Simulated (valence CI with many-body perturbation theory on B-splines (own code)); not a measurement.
Results of a calculation; reference values are marked as such.
# Hyperfine factors and g values of Bh LXVI

Method: relativistic CI+MBPT: six valence electrons over a frozen Dirac-Fock core [Kr], radial functions for each j: 7 s, 7 p, 8 d, 6 f, 4 g, 1 h, with the one-electron correlation potential Σ1 (screened to all orders), the two-electron term Σ2, the three-electron term Σ3, Breit, model QED; selected single and double excitations, second order for the rest, scaled by the run's own slope (own B-spline code, finite nucleus).

The last digits are not significant, and no measured levels were compared; by estimate large intervals hold to a few tenths of a per cent, small ones and those within an open d or f shell to about a per cent. Among the levels kept, up to 560 cm⁻¹ of a level comes from second order outside the variational space, and about a tenth of that is noise between levels of different J, which matters for small intervals. The list stops below the first excitations out of the core. Only levels of the ground parity were solved; by the run's estimate the other parity begins above the list, which can be wrong where configurations are misplaced.

A/g_I is the dipole constant over the nuclear g factor μ/I (μ in nuclear magnetons, uniformly magnetised nucleus), B/Q the quadrupole constant per barn. Both hold the static response of the core; the bare values leave it out. Large factors of s and p1/2 electrons are usually good to 5 to 10 %; those of open d and f shells near neutrality can be off by tens of per cent, and small factors of p3/2, d and f electrons come from cancelling terms and can be off by a factor of two or in sign, in half-filled shells by more. B is blank for J = 1/2, where it vanishes, and for nearly pure S terms. Energies count from the lowest level. Levels with J = 0 are left out.

Levels are named by their leading jj configuration (3d3/2^4 stands for four electrons in 3d with j = 3/2), which in mixed levels can hold well under half, so a name can repeat and another be missing. Letters in brackets count levels of one name in rising energy.

```
                    Level  E (cm⁻¹)      g  A/g_I (MHz)  A/g_I bare  B/Q (MHz/b)  B/Q bare
    (4d3/2^4 4d5/2^2) J=4         0  1.206        40800       43400        79800     76300
    (4d3/2^4 4d5/2^2) J=2     41673  1.217        40300       43100       -53600    -51200
(4d3/2^3 4d5/2^3) J=3 [a]    955300  1.300        22700       26200        -8440     -8660
(4d3/2^3 4d5/2^3) J=4 [a]    957250  1.187        42100       44400        83600     81100
(4d3/2^3 4d5/2^3) J=1 [a]    981580  1.196        46400       49100       -26400    -24800
    (4d3/2^3 4d5/2^3) J=5   1001300  1.127        54000       55700        49800     48400
    (4d3/2^3 4d5/2^3) J=6   1004300  1.093        61800       63300       -99300    -96500
(4d3/2^3 4d5/2^3) J=2 [a]   1037700  1.011        75500       76200       -56200    -53500
(4d3/2^3 4d5/2^3) J=3 [b]   1047300  1.069        65900       67100        -2980     -3830
(4d3/2^3 4d5/2^3) J=1 [b]   1120400  1.295        16200       19300        59200     56700
(4d3/2^3 4d5/2^3) J=4 [b]   1123500  1.050        69800       70900       -89300    -86600
(4d3/2^3 4d5/2^3) J=3 [c]   1127800  1.054        69200       70400       -97900    -93800
(4d3/2^3 4d5/2^3) J=2 [b]   1130300  1.117        56300       58000       124000    120000
```

Time and hardware: the run behind this needed 15 min of wall time on one thread of Intel Xeon at 2.3 GHz. The host was shared, so the time is rough.
